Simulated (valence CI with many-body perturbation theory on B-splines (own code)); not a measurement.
The numbers below are computed, except where a source is named.
**Level structure of Cn⁶²⁺**

Level of theory: relativistic CI+MBPT: four valence electrons over a frozen Dirac-Fock core [Kr] 4d10, a basis of 8 s, 8 p, 9 d, 9 f, 6 g, 3 h, 2 i functions for each j, with the one-electron correlation potential Σ1, the two-electron term Σ2, the three-electron term Σ3, Breit, model QED; selected CI, second order for the rest, scaled by the run's own slope (own B-spline code, finite nucleus).

The last digits are not significant, and no measured levels were compared; by estimate large intervals hold to a few tenths of a per cent, small ones and those within an open d or f shell to about a per cent. Only levels of the ground parity were solved; by the run's estimate the other parity begins above the list, which can be wrong where configurations are misplaced. The start configuration was taken from a lighter ion of the sequence.

Levels 1 to 45 of 62, with energies above the lowest level, (4f5/2^4) J=4. "Leading %" is the weight of the configuration and term that name the level; weights of strongly mixed levels are sums over their largest components and can fall short. In the jj column 3d3/2^4 stands for four electrons in 3d with j = 3/2.

```
No.  Configuration  Term   J  E (eV)  Leading %  Second component      g               Leading jj
  1            4f4    3H   4    0.00         41       32 % 4f4 5I  0.798           4f5/2^4 (98 %)
  2            4f4    3F   2    7.31         40       16 % 4f4 3D  0.847           4f5/2^4 (99 %)
  3            4f4    3P   0   23.88         61       24 % 4f4 5D                  4f5/2^4 (99 %)
  4            4f4    5I   5   39.08         63       30 % 4f4 3H  0.948     4f5/2^3 4f7/2 (98 %)
  5            4f4    5I   4   43.10         37       20 % 4f4 3F  0.938     4f5/2^3 4f7/2 (97 %)
  6            4f4    5F   1   45.13         56       36 % 4f4 3D  0.284     4f5/2^3 4f7/2 (99 %)
  7            4f4    3K   6   45.93         44       22 % 4f4 5I  0.957     4f5/2^3 4f7/2 (97 %)
  8            4f4    3L   7   46.68         39       33 % 4f4 3K  0.972     4f5/2^3 4f7/2 (98 %)
  9            4f4    3G   3   47.09         47       19 % 4f4 5F  0.931     4f5/2^3 4f7/2 (99 %)
 10            4f4    3M   8   47.19         36       28 % 4f4 1L  0.983     4f5/2^3 4f7/2 (99 %)
 11            4f4    5G   2   47.65         38       18 % 4f4 3D  0.787     4f5/2^3 4f7/2 (99 %)
 12            4f4    3F   3   48.70         35       35 % 4f4 5G  1.072    4f5/2^3 4f7/2 (100 %)
 13            4f4    3P   2   50.69         30       21 % 4f4 1D  1.259     4f5/2^3 4f7/2 (98 %)
 14            4f4    3I   5   53.41         24       24 % 4f4 1H  1.032     4f5/2^3 4f7/2 (98 %)
 15            4f4    3F   4   57.87         30       27 % 4f4 1G  1.092     4f5/2^3 4f7/2 (98 %)
 16            4f4    5D   1   61.56         55       45 % 4f4 3P  1.490     4f5/2^3 4f7/2 (99 %)
 17            4f4    3H   6   65.29         28       25 % 4f4 1I  1.028     4f5/2^3 4f7/2 (97 %)
 18            4f4    3G   4   65.49         24       21 % 4f4 3H  1.052     4f5/2^3 4f7/2 (94 %)
 19            4f4    3F   3   69.83         28       18 % 4f4 3D  1.110     4f5/2^3 4f7/2 (95 %)
 20            4f4    3H   5   69.88         27       24 % 4f4 3G  1.066     4f5/2^3 4f7/2 (92 %)
 21            4f4    5D   2   70.10         27       19 % 4f4 3P  1.209     4f5/2^3 4f7/2 (93 %)
 22            4f4    5I   6   81.97         65       20 % 4f4 3K  1.023   4f5/2^2 4f7/2^2 (98 %)
 23            4f4    5I   7   85.96         44       32 % 4f4 3L  1.040   4f5/2^2 4f7/2^2 (97 %)
 24            4f4    3M   8   87.45         39       34 % 4f4 3K  1.049   4f5/2^2 4f7/2^2 (98 %)
 25            4f4    3H   4   88.48         24       22 % 4f4 5F  0.991   4f5/2^2 4f7/2^2 (98 %)
 26            4f4    5I   5   88.57         22       20 % 4f4 3G  1.078   4f5/2^2 4f7/2^2 (97 %)
 27            4f4    5F   2   89.72         61       32 % 4f4 1D  0.979   4f5/2^2 4f7/2^2 (99 %)
 28            4f4    3G   3   90.28         42       28 % 4f4 5F  0.962   4f5/2^2 4f7/2^2 (99 %)
 29            4f4    3P   1   91.76         62       27 % 4f4 5F  0.999   4f5/2^2 4f7/2^2 (99 %)
 30            4f4    3M   9   92.01         74       26 % 4f4 3L  1.026  4f5/2^2 4f7/2^2 (100 %)
 31            4f4    5S   2   92.07         43       21 % 4f4 1D  1.324   4f5/2^2 4f7/2^2 (97 %)
 32            4f4    3L   8   92.89         58       35 % 4f4 1L  1.007   4f5/2^2 4f7/2^2 (99 %)
 33            4f4    3F   4   93.52         41       21 % 4f4 5F  1.201   4f5/2^2 4f7/2^2 (98 %)
 34            4f4    3P   0   94.76         89       10 % 4f4 5D          4f5/2^2 4f7/2^2 (99 %)
 35            4f4    3I   6   94.83         41       33 % 4f4 3H  1.021   4f5/2^2 4f7/2^2 (98 %)
 36            4f4    3H   5   95.02         34       29 % 4f4 3I  1.023   4f5/2^2 4f7/2^2 (97 %)
 37            4f4    3F   2   95.20         38       30 % 4f4 5G  0.720   4f5/2^2 4f7/2^2 (99 %)
 38            4f4    5G   4   95.29         41       15 % 4f4 1G  1.093   4f5/2^2 4f7/2^2 (95 %)
 39            4f4    3D   3   96.33         36       35 % 4f4 3F  1.156   4f5/2^2 4f7/2^2 (97 %)
 40            4f4    3I   7   96.35         34       31 % 4f4 1K  1.026   4f5/2^2 4f7/2^2 (98 %)
 41            4f4    1I   6   97.47         33       26 % 4f4 3H  1.056   4f5/2^2 4f7/2^2 (97 %)
 42            4f4    1N  10   98.97         60       40 % 4f4 3M  1.029   4f5/2^2 4f7/2^2 (99 %)
 43            4f4    3H   4  100.82         40       30 % 4f4 3F  1.087   4f5/2^2 4f7/2^2 (99 %)
 44            4f4    3H   5  101.37         30       21 % 4f4 3I  1.056   4f5/2^2 4f7/2^2 (95 %)
 45            4f4    3K   6  102.14         42       26 % 4f4 5G  1.059   4f5/2^2 4f7/2^2 (98 %)
```

Where two levels of one J and parity lie close, their mixing, g and order are uncertain.

The ionisation energy to 4f3 4I°_9/2 of the next ion comes out as 4047.5 eV. All 62 levels together are meant to be complete up to 126.98 eV.

Run time: the run behind this took 3.3 min on one thread of Intel Xeon at 2.3 GHz. The host was shared with other jobs, which can slow a run.
